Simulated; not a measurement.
`[F][SnH2][AsH2]` + `COC[SiH2]F` → `F[SiH2][CH2][SnH2][F]` + `CO[AsH2]`  (redistribution)

Gas-phase electronic energies from the program, PBE0-D4/def2-TZVP geometries. CBS: MP2 limit from def2 TZ/QZ plus the TZ coupled-cluster correction, frozen cores. def2 core potentials past Kr. For As, Sn outer-core shells are correlated without core-valence functions, which leaves a few kJ/mol of doubt a bond. Scalar relativity is left out up to krypton. Each species was taken in one conformer, which may not be the lowest.

```csv
species,SCS-MP2/def2-QZVPP energy (Eh)
`[F][SnH2][AsH2]`,-2550.71476
`COC[SiH2]F`,-544.26563
`F[SiH2][CH2][SnH2][F]`,-744.11525
`CO[AsH2]`,-2350.87844
```

Task: Work out ΔE.

Result: ΔE = (-744.11525) + (-2350.87844) − (-2550.71476) − (-544.26563) = -0.01330 Eh = -34.9 kJ/mol. CCSD(T)/CBS gives -26.6 kJ/mol.

Largest T1 diagnostic among the species: 0.013.

In def2-TZVPP, CCSD(T) changes the Hartree–Fock value by −11.4 kJ/mol (the triples alone add −1.6 kJ/mol) and MP2 changes it by −17.2 kJ/mol.

Wall-clock times of runs on species here: PBE0-D4/def2-TZVP vibrational analysis (2 runs), 78 s to 2.9 min each. They ran on 2 threads of Intel Xeon Platinum 8259CL (where recorded). Some shared hosts; development build.
